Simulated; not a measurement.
Sm2+, 60 electrons, occupied as [Xe] 4f4 5f2 (not the ground configuration).

Method: scalar-relativistic Kohn-Sham, PBE, spin-polarised, spherical densities, finite nucleus; open shells are filled with parallel spins first (spin-orbit coupling, left out, can overturn this in heavy ions); Fermi nuclear charge, rms radius 5.0819 fm; computed with a radial shooting solver on a logarithmic mesh with Libxc functionals.

Energy parts (eV):
total: -283665.14
kinetic: 303194.42
electron-nucleus: -688329.49
Hartree: 107833.79
exchange-correlation: -6363.85

Orbitals (lengths in bohr, moments of r in powers of bohr; <r^-3> diverges for s and p1/2):
orbital  occ.  eigenvalue (eV)   <1/r>  <r^-3>      <r^2>
1s down     1        -46710.30   68.81       -  0.0007049
1s up       1        -46710.29   68.81       -  0.0007049
2s up       1        -7666.002   15.93       -    0.01111
2s down     1        -7665.980   15.93       -    0.01111
2p up       3        -6842.871   14.95   10160   0.008919
2p down     3        -6842.857   14.95   10160   0.008919
3s up       1        -1712.458   5.826       -    0.07431
3s down     1        -1710.946   5.830       -    0.07422
3p up       3        -1455.095   5.491    2099    0.07442
3p down     3        -1453.591   5.496    2103    0.07431
3d up       5        -1106.307   5.211   284.9    0.06283
3d down     5        -1105.149   5.215   285.4    0.06271
4s up       1        -373.2576   2.456       -     0.3759
4s down     1        -369.5671   2.455       -     0.3758
4p up       3        -288.3113   2.263   467.9     0.4231
4p down     3        -284.6413   2.263   467.4     0.4232
4d up       5        -168.9809   1.996   53.26     0.5090
4d down     5        -165.3511   1.994   53.13     0.5104
5s up       1         -74.7506  0.9920       -      2.012
5s down     1         -72.8608  0.9808       -      2.045
5p up       3         -52.4888  0.8611   75.43      2.609
5p down     3         -51.0001  0.8502   72.80      2.658
4f up       4         -39.9794   1.507   7.423     0.8888
4f down     0         -36.6592   1.489   7.275     0.9305
5f up       2          -7.7606  0.2630  0.1829      24.27

The highest occupied level is 5f up at -7.761 eV. The configuration is held as typed, so some empty levels lie below it. Summed over all electrons, <r^2> = 81.64 bohr^2, which gives a Langevin (diamagnetic) susceptibility term of -64.7 x 10^-6 cm^3/mol. The electron density at the nucleus is 5.568e+05 e/bohr^3 (large components only). The spin density at the nucleus is -0.031 e/bohr^3 (1s 0.017, 2s -0.464, 3s -8.867, 4s 1.007, 5s 8.277). The density falls to 0.001 e/bohr^3 at r = 5.46 bohr.

Cost: the calculation behind this took 0.38 s of wall time on one thread (processor not recorded).
